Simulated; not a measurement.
Program: an electronic-structure code. Geometries: PBE0-D4/def2-TZVP. ΔE: electronic, gas phase. CBS: MP2 limit from def2 TZ/QZ plus the TZ coupled-cluster correction, frozen cores. This one scheme is used for every species. Functionals use def2-TZVPP. B3LYP here is the variant with VWN-RPA as its local correlation; programs differ in this. Each species was taken in one conformer, which may not be the lowest. Close contacts that the SMILES don't draw, and that count in the energies: Al···N 2.27 Å in `BNC[CH2][AlH2]`.

Consider the formal exchange of groups at a C–Si bond: `F[SiH2][CH2][AlH2]` + `BNC` → `BNC[CH2][AlH2]` + `F[SiH3]`.

CCSD(T)/CBS gives +49.8 kJ/mol.

**Question.** Another level gave +47.4 kJ/mol. Which?
A. B2PLYP/def2-TZVPP
B. B3LYP/def2-TZVPP
C. r2SCAN-D4/def2-TZVPP
D. ωB97X-V/def2-TZVPP

**Answer.** D. ωB97X-V 47.4, B2PLYP 57.1, B3LYP 62.6, r2SCAN-D4 52.1 kJ/mol.

Largest T1 diagnostic among the species: 0.012.

The D4 term adds −8.4 kJ/mol with B3LYP and −4.5 kJ/mol with PBE0; it sums over pairs of atoms, weighted by their polarisabilities, and B3LYP, whose exchange is more repulsive, gets the larger term. In def2-TZVPP, CCSD(T) changes the Hartree–Fock value by −11.7 kJ/mol (the triples alone add −2.0 kJ/mol) and MP2 changes it by −11.7 kJ/mol.

CCSD(T)/CBS has its own doubt, a few kJ/mol and more with outer-core shells, so smaller differences from it don't rank the levels.

Wall-clock times of runs on species here (5 to 14 atoms): PBE0-D4/def2-TZVPP single point (4 runs), 0.55 to 4.3 s each; wB97X-V/def2-TZVPP single point (4 runs), 2 to 13 s each; PBE0-D4/def2-TZVP relaxation (4 runs), 2.8 to 46 s each; CCSD(T)/def2-TZVPP single point (4 runs), 1.4 s to 3.8 min each. They ran on 2 to 4 threads of Arm Neoverse V1 or Arm Neoverse V2 (where recorded). Some hosts were shared, and the program was a development build.
